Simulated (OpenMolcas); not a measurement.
Pa4+ among 8 point charges of -0.5 e arranged as a cube (Oh).

```
Program             : OpenMolcas 26.06
Method              : SS-CASPT2, IPEA 0.25 Eh, imaginary shift 0.1 Eh (closed shells correlated: 6s 6p)
Basis               : ANO-RCC-VDZP [8s7p5d3f1g]
Scalar Hamiltonian  : DKH2, point nucleus
Active space        : 1 electron in 7 orbitals (5f)
State averaging     : 2S+1 = 2 odd, 7 roots
Spin-orbit coupling : RASSI with atomic mean-field integrals over the reference wave functions
```

All point charges move together. At R = 2.29 Å the width of the lowest J multiplet is 660 cm-1, and at R = 2.72 Å it is 366 cm-1.

Problem. A third run gives 501 cm-1. What distance was it run at?

Solution. With a power law R^-n the two known points give n = -ln(366 / 660) / ln(2.72 / 2.29) = 3.43. Then R = 2.29 × (660 / 501)^(1/3.43) = 2.482 Å. The run was at 2.46 Å, so the estimate is off by +0.022 Å.

Roots that are degenerate in the reference are averaged as groups; the widest CASPT2 spread within a group is 110 cm-1 (the 3-fold group of multiplicity 2 near 280 cm-1 above the lowest state of its run, R = 2.29). Shifts and gaps below about the spread of the groups concerned are not significant. This is an electrostatic model: the charges have no orbitals. No measured value stands beside these numbers.

Time and hardware: 3 timed runs behind this took 1.8 to 2.7 s of wall time each, on one thread of Arm Neoverse N1 or Arm Neoverse V1. Launch command: `OMP_NUM_THREADS=1 MOLCAS_MEM=2252 MOLCAS_PROJECT=a pymolcas a.inp > a.log`. The hosts were shared with other jobs.
